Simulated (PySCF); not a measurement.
H₆FGaSi₂, singlet, at a GFN2-xTB geometry (such geometries of metal compounds can be far from the true shape).

The PySCF input:
```python
from pyscf import gto, scf, solvent

mol = gto.M(
    atom='''
Ga   -0.04778472   -0.02481347    0.01169630
F    -1.61879686   -0.82937404    0.41598785
Si   -0.69964220    1.79186678   -1.48979430
H     0.45540735    2.60986173   -1.92040970
H    -1.65488920    2.70874242   -0.83542281
H    -1.33753465    1.27190794   -2.71652748
Si    1.60456712   -1.32763480    1.25811935
H     2.96966460   -0.76968944    1.13922503
H     1.66936432   -2.72139593    0.77196838
H     1.27953701   -1.36509019    2.69813989
''',
    basis='6-31g',
    verbose=4,
)

mf = scf.RHF(mol)
mf = mf.PCM()
mf.with_solvent.method = 'C-PCM'
mf.with_solvent.eps = 35.688
mf.kernel()
```

Problem. What does this run give for the nuclear repulsion energy, number of basis functions, Mulliken (on the basis functions themselves) charges in atom order?

Solution. 
The nuclear repulsion energy comes out as 408.1296 Eh and the number of basis functions is 74. The Mulliken (on the basis functions themselves) charges in atom order comes out as Ga1 0.85, F2 -0.66, Si3 0.46, H4 -0.20, H5 -0.18, H6 -0.18, Si7 0.46, H8 -0.20, H9 -0.18, H10 -0.18.
